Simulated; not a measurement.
Values are calculated unless marked as measured or tabulated.
Species: Cs31+. Configuration: [Ne] 3p6 3d8 (not the ground configuration). Level of theory: Dirac Kohn-Sham, LDA (Slater exchange, VWN5 correlation), spin-unpolarised, spherical densities, point nucleus; open shells fill j = l - 1/2 first (a radial shooting solver on a logarithmic mesh with Libxc functionals).

Spin-orbit splittings of the eigenvalues, e(l+1/2) - e(l-1/2), with zeta = 2 splitting/(2l+1) and mean radii in bohr:

\begin{tabular}{lrrrrr}
shell & occ. & splitting (eV) & zeta (eV) & <r> j=l-1/2 & <r> j=l+1/2 \\ \hline
2p & 6 & 355.6 & 237.1 & 0.09357 & 0.09938 \\
3p & 6 & 76.11 & 50.74 & 0.2743 & 0.2844 \\
3d & 8 & 16.98 & 6.790 & 0.2518 & 0.2549 \\
\end{tabular}

Time and hardware: the run behind this took 0.1 s (wall time) on one thread (processor not recorded).
